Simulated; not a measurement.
A set of 12 reactions (group exchange), with CCSD(T)/CBS values in kJ/mol:

| reaction | ΔE |
| --- | --- |
| `C=C[Si](N)(O)O` + `CS(C)(=O)=O` → `C=CCS(C)(=O)=O` + `N[SiH](O)O` | 32.3 |
| `O[AsH2]` + `CC(=O)[SiH3]` → `[SiH3][AsH2]` + `CC(=O)O` | -120.4 |
| `C[SiH2][CH2][AlH][SH]` + `C=NC(=N)O` → `N=[C](O)[AlH][SH]` + `C=NC[SiH2]C` | 72.0 |
| `C[SiH2]C(O)F` + BH₃ → `B[SiH2]C(O)F` + CH₄ | 12.6 |
| `O=C(O)C(=O)O` + `CC(C)C` → `CC(C)(C)C(=O)O` + `O=CO` | -37.6 |
| `CCS(C)(=O)=O` + `C=C` → `C=CCS(C)(=O)=O` + CH₄ | -18.9 |
| `C=C[O][Ti]([Cl])([Cl])[Cl]` + `CC[Se]C` → `C[Se][Ti]([Cl])([Cl])[Cl]` + `C=COCC` | 56.1 |
| `[F][Sc]([F])[Cl]` + CH₄ → `[CH3][Sc]([F])[F]` + HCl | 236.3 |
| `C[CH]([AlH2])[GeH3]` + `C#C[SiH](F)Cl` → `F[SiH](Cl)C#[C][GeH3]` + `C[CH2][AlH2]` | -21.4 |
| `FCOC[SiH3]` + `C=C(C)[SiH3]` → `C=C([SiH3])[SiH3]` + `CCOCF` | -30.6 |
| `CC(O)(O)[TeH]` + `CO[SiH3]` → `[SiH3]OC[TeH]` + `CC(O)O` | -14.3 |
| `[BH2][Zn][SiH3]` + `CC` → `[BH2][Zn][CH2]C` + SiH₄ | 53.8 |

Gas-phase electronic energies from the program, PBE0-D4/def2-TZVP geometries. CBS: MP2 limit from def2 TZ/QZ plus the TZ coupled-cluster correction, frozen cores. This one scheme is used for every species. Functionals use def2-TZVPP. Elements past krypton have def2 core potentials. For As, Ge, Sc, Se, Te, Ti outer-core shells are correlated without core-valence functions, which leaves a few kJ/mol of doubt a bond. Scalar relativity is left out up to krypton. Each species was taken in one conformer, which may not be the lowest.

**Question.** Give the mean, mean absolute and largest difference (level minus CCSD(T)/CBS, kJ/mol) for: PBE-D4, PBE0-D4, ωB97X-V, ωB97M-V, r2SCAN, PBE0, HF/def2-TZVPP, MP2/def2-TZVPP, SCS-MP2/def2-TZVPP, CCSD/def2-TZVPP, CCSD(T)/def2-TZVPP, HF/def2-QZVPP, MP2/def2-QZVPP, CCSD/CBS(def2). (An estimate is asked.)

**Answer.** Computed: 
```csv
level,mean,mean absolute,largest
PBE-D4,-0.2,5.8,12.8
PBE0-D4,0.2,5.3,-16.0
ωB97X-V,1.1,3.2,9.1
ωB97M-V,1.3,2.7,4.9
r2SCAN,1.6,6.3,-12.7
PBE0,0.4,5.9,-16.3
HF/def2-TZVPP,3.8,10.3,23.4
MP2/def2-TZVPP,-1.4,4.4,-10.5
SCS-MP2/def2-TZVPP,-0.4,4.0,-8.8
CCSD/def2-TZVPP,0.5,2.8,12.7
CCSD(T)/def2-TZVPP,-0.2,1.8,4.7
HF/def2-QZVPP,4.0,10.1,23.2
MP2/def2-QZVPP,-1.3,4.1,-10.2
CCSD/CBS(def2),0.7,1.6,8.0
```

The largest T1 diagnostic in the set is 0.025, for `C[Se][Ti]([Cl])([Cl])[Cl]` (customary mark 0.02).

CCSD(T)/CBS is a level of theory with its own doubt, and the functionals carry their triple-zeta basis error, so these figures describe this set and don't rank the functionals.

Wall-clock times of runs on species here (2 to 17 atoms): PBE-D4/def2-TZVPP single point (45 runs), 0.25 to 17 s each on 2 to 4 threads, plus one NVIDIA H100 GPU for 6 of the runs; wB97X-V/def2-TZVPP single point (45 runs), 0.6 to 20 s each on 2 to 4 threads, plus one NVIDIA H100 GPU for 6 of the runs; MP2/def2-QZVPP single point (35 runs), 6 to 44 s each on 2 to 4 threads, plus one NVIDIA H100 GPU for 7 of the runs; PBE0-D4/def2-TZVP vibrational analysis (33 runs), 1.5 s to 3.2 min each on 2 to 4 threads, plus one NVIDIA H100 GPU for 3 of the runs. They ran on various AMD EPYC, Arm Neoverse and Intel Xeon processors (where recorded). Some hosts and some GPUs were shared, so the times are rough. The program was a development build.
